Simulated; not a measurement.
The same substitution along the group S, Se, Te.

Isolated molecules relaxed with PBE0-D4/def2-TZVP; ΔE leaves out vibrations. CCSD(T)/CBS is the MP2 limit (def2-TZVPP, def2-QZVPP) plus CCSD(T) − MP2 in def2-TZVPP, frozen cores. Functionals use def2-TZVPP. def2 core potentials past Kr. For In, Se, Te outer-core shells are correlated without core-valence functions, which leaves a few kJ/mol of doubt a bond. Scalar relativity is left out up to krypton. Each species was taken in one conformer, which may not be the lowest.

```
                                                                reaction  ωB97M-V (eV)  r2SCAN-D4 (eV)  MP2/CBS(def2) (eV)
        `CNCS` + `C[NH][In]([Cl])[Cl]` → `C[N](C)[In]([Cl])[Cl]` + `NCS`          0.00           -0.01               -0.05
`CNC[SeH]` + `C[NH][In]([Cl])[Cl]` → `C[N](C)[In]([Cl])[Cl]` + `NC[SeH]`          0.01            0.00               -0.03
`CNC[TeH]` + `C[NH][In]([Cl])[Cl]` → `C[N](C)[In]([Cl])[Cl]` + `NC[TeH]`          0.01            0.00               -0.02
```

Question: Give the CCSD(T)/CBS values in the same order. (An estimate is asked.)

Answer: the program gave: -0.03, -0.02, -0.01 eV.

Largest T1 diagnostic: 0.014, for `C[N](C)[In]([Cl])[Cl]`.

Wall-clock times of runs on species here: PBE0-D4/def2-TZVP vibrational analysis (7 runs), 53 s to 2.5 min each. They ran on 2 to 4 threads of various AMD EPYC and Arm Neoverse processors (where recorded), plus one NVIDIA H100 GPU for one of the runs. Some shared hosts and GPUs; development build.
